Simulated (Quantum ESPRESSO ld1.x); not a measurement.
The numbers below are computed, except where a source is named.
Question: Cf73+, 25 electrons, occupied as [Ar] 3d7. Code: ld1.x of Quantum ESPRESSO 7.5. Model: scalar-relativistic Kohn-Sham, revPBE, spin-unpolarised, spherical densities, point nucleus. Some entries of the table are withheld. Estimate them.

| orbital | occ. | eigenvalue (eV) | <r^2> (bohr^2) |
|---|---|---|---|
| 1s | 2 | -141368 | 0.0002168 |
| 2s | 2 | -31434.7 | 0.003190 |
| 2p | 6 | -26475.5 | 0.002958 |
| 3s | 2 | -11685.5 | (1) |
| 3p | 6 | -10297.3 | 0.02095 |
| 3d | 7 | (2) | 0.01707 |

Answer: 
(1) 3s <r^2> (bohr^2): 0.01941
(2) 3d eigenvalue (eV): -9317.57

Timing: the run behind this took 0.96 s of wall time on one thread of Intel Xeon at 2.6 GHz. The host was shared with other jobs, which can slow a run.
